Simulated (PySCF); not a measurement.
Compound: C5H6O2.
Structure used (GFN2-xTB), in Å, numbered top down from 1:
```xyz
13
C5H6O2 angstrom
C     -1.9165   -0.3002    0.8730
C     -0.8015    0.6804    0.5822
C     -0.2247    0.8130   -0.8155
C      0.5159    0.2116    0.0698
O      1.6486   -0.4261    0.4281
C      2.5925   -0.6234   -0.5011
O      2.5479   -0.2902   -1.6439
H     -1.8568   -0.6515    1.9017
H     -1.8538   -1.1582    0.2079
H     -2.8844    0.1771    0.7322
H     -0.8264    1.5619    1.2199
H     -0.3770    1.1603   -1.8062
H      3.4318   -1.1543   -0.0229
```

NICS = −σ at a ghost point: NICS(0) at the centroid of the ring atoms, NICS(1) 1 Å to either side along the normal of their mean plane, zz for the tensor component along that normal. Level: GIAO PBE0/pcSseg-1 (PySCF, non-relativistic, gas phase) on the GFN2-xTB geometry, one conformer.

Ring bond lengths (Å), with Mayer bond orders in brackets: C2–C3 1.518 (0.85), C3–C4 1.302 (1.72), C4–C2 1.489 (1.00).

Give the NICS values of each ring in ppm.

| ring | type | NICS(0) | NICS(1), two faces | NICS(1)zz, two faces | rms pucker (Å) | centre to ring atoms, mean (Å) |
| --- | --- | --- | --- | --- | --- | --- |
| C2–C3–C4 | 3-membered carbocycle; formal bonds 1 double, 2 single | -29.9 | -5.8 / -5.0 | -11.8 / -9.4 | 0.00 | 0.83 |

What can be read from them?

- C2–C3–C4: mean NICS(1)zz -10.6 ppm, shielded. C2 has four or more neighbours; no verdict on aromaticity is drawn. NICS(0) lies 25 ppm below the mean NICS(1).

List the ring angles and the Hirshfeld charges of the ring atoms.

- C2–C3–C4: C2 51.3° (-0.035 e), C3 63.2° (-0.066 e), C4 65.5° (+0.059 e); sum 180.0° against 180° for a flat convex ring.

On one thread, Arm Neoverse V1 (aarch64), on a shared host, this took 18 s and 0.71 GiB of memory at its peak. This is the whole shielding run at PBE0/pcSseg-1, SCF included.
